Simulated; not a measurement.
Ionisation ladder of polonium, from Po I to Po XII. Each ion is in the ground configuration listed by NIST, and IE = E(next ion) - E(this ion). Calculated with a radial shooting solver on a logarithmic mesh with Libxc functionals: scalar-relativistic Kohn-Sham, PBE, spin-polarised, spherical densities, finite nucleus; open shells are filled with parallel spins first (spin-orbit coupling, left out, can overturn this in heavy ions); Fermi nuclear charge, rms radius 5.5628 fm.

species,configuration,"IE, Delta-SCF (eV)",-e(HOMO) (eV),HOMO,"IE, NIST (eV)",kind,error (eV)
Po I,[Hg] 6p4,8.219,4.921,6p down,8.418,exp.,-0.199
Po II,[Hg] 6p3,17.762,13.774,6p up,19,semi-emp.,-1.538
Po III,[Hg] 6p2,26.099,21.862,6p up,27,semi-emp.,-1.201
Po IV,[Hg] 6p1,34.838,30.427,6p up,36,theory,-1.162
Po V,[Hg],59.359,53.828,6s,57,theory,+2.359
Po VI,[Xe] 4f14 5d10 6s1,71.845,66.101,6s up,69,theory,+2.745
Po VII,[Xe] 4f14 5d10,110.24,101.22,5d,108,theory,+2.2
Po VIII,[Xe] 4f14 5d9,128.75,119.45,5d down,125,theory,+3.8
Po IX,[Xe] 4f14 5d8,147.81,138.26,5d down,146,theory,+1.7
Po X,[Xe] 4f14 5d7,167.35,157.58,5d down,166,theory,+1.4
Po XI,[Xe] 4f14 5d6,187.30,177.34,5d down,186,theory,+1.3
Po XII,[Xe] 4f14 5d5,213.86,203.34,5d up,209,theory,+4.9

Reference values: NIST Atomic Spectra Database (exp. = measured, semi-emp. = semi-empirical, theory = theoretical value adopted there). Errors are taken from the NIST values before rounding. The ionisation energy per charge of the ion left behind rises most, in proportion, at Po V ([Hg]), from 8.709 to 11.872 eV. Against the entries that are not theoretical the mean signed error is -4.9 % and the largest -8.0 %. Open shells are spherical and high-spin; term and fine-structure splittings are not resolved. Spin-orbit splitting is averaged out at the scalar-relativistic level.

Timing: 13 timed runs behind this took 0.25 to 3 s of wall time each (median 0.27 s), on one thread (processor not recorded).
